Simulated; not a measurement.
Problem. The neptunium ion Np3+, 90 electrons, occupied as [Hg] 5f4 6p5 6d1 (not the ground configuration). All-electron calculation, Dirac Kohn-Sham, LDA (Slater exchange, Perdew-Wang correlation), spin-unpolarised, spherical densities, point nucleus; open shells fill j = l - 1/2 first. Program: a radial shooting solver on a logarithmic mesh with Libxc functionals. Some entries of the table are withheld. Estimate them.

| orbital | occ. | eigenvalue (eV) | r(max) (bohr) | <r^2> (bohr^2) |
|---|---|---|---|---|
| 1s1/2 | 2 | -118876.7 | 0.007957 | 0.0002537 |
| 2s1/2 | 2 | -22314.35 | 0.04774 | 0.003732 |
| 2p1/2 | 2 | -21525.08 | 0.03397 | 0.002566 |
| 2p3/2 | 4 | -17487.06 | 0.04305 | 0.003730 |
| 3s1/2 | 2 | -5671.455 | 0.1349 | 0.02416 |
| 3p1/2 | 2 | -5313.049 | 0.1247 | 0.02168 |
| 3p3/2 | 4 | -4380.052 | 0.1428 | 0.02780 |
| 3d3/2 | 4 | (1) | 0.1096 | 0.02082 |
| 3d5/2 | 6 | (2) | 0.1144 | 0.02245 |
| 4s1/2 | 2 | -1472.835 | 0.2999 | 0.1118 |
| 4p1/2 | 2 | -1311.091 | 0.2958 | (3) |
| 4p3/2 | 4 | -1066.240 | 0.3308 | (4) |
| 4d3/2 | 4 | -809.4343 | 0.3182 | 0.1378 |
| 4d5/2 | 6 | -764.5750 | 0.3282 | 0.1465 |
| 4f5/2 | 6 | -426.5503 | 0.2781 | 0.1392 |
| 4f7/2 | 8 | -414.7480 | 0.2824 | 0.1435 |
| 5s1/2 | 2 | -349.3178 | 0.6211 | 0.4769 |
| 5p1/2 | 2 | -285.9256 | 0.6384 | 0.5172 |
| 5p3/2 | 4 | -226.8237 | 0.7110 | 0.6456 |
| 5d3/2 | 4 | -134.2530 | 0.7666 | 0.8142 |
| 5d5/2 | 6 | -125.4769 | 0.7904 | 0.8692 |
| 6s1/2 | 2 | -74.6020 | 1.316 | 2.274 |
| 6p1/2 | 2 | -55.8849 | 1.430 | 2.807 |
| 6p3/2 | 3 | -45.7377 | 1.620 | 3.619 |
| 5f5/2 | 4 | -29.3535 | 1.009 | 2.103 |
| 5f7/2 | 0 | -28.3307 | 1.028 | 2.208 |
| 6d3/2 | 1 | -24.2499 | (5) | 6.611 |
| 6d5/2 | 0 | -23.3327 | (6) | 7.062 |
| 7s1/2 | 0 | -23.0935 | (7) | 11.14 |
| 7p1/2 | 0 | -18.2420 | 3.370 | (8) |
| 7p3/2 | 0 | -16.2158 | 3.756 | (9) |

Solution. 
(1) 3d3/2 eigenvalue (eV): -3815.100
(2) 3d5/2 eigenvalue (eV): -3626.925
(3) 4p1/2 <r^2> (bohr^2): 0.1114
(4) 4p3/2 <r^2> (bohr^2): 0.1389
(5) 6d3/2 r(max) (bohr): 2.098
(6) 6d5/2 r(max) (bohr): 2.174
(7) 7s1/2 r(max) (bohr): 2.958
(8) 7p1/2 <r^2> (bohr^2): 14.52
(9) 7p3/2 <r^2> (bohr^2): 17.69

Run time: the run behind this took 0.26 s of wall time on one thread (processor not recorded).
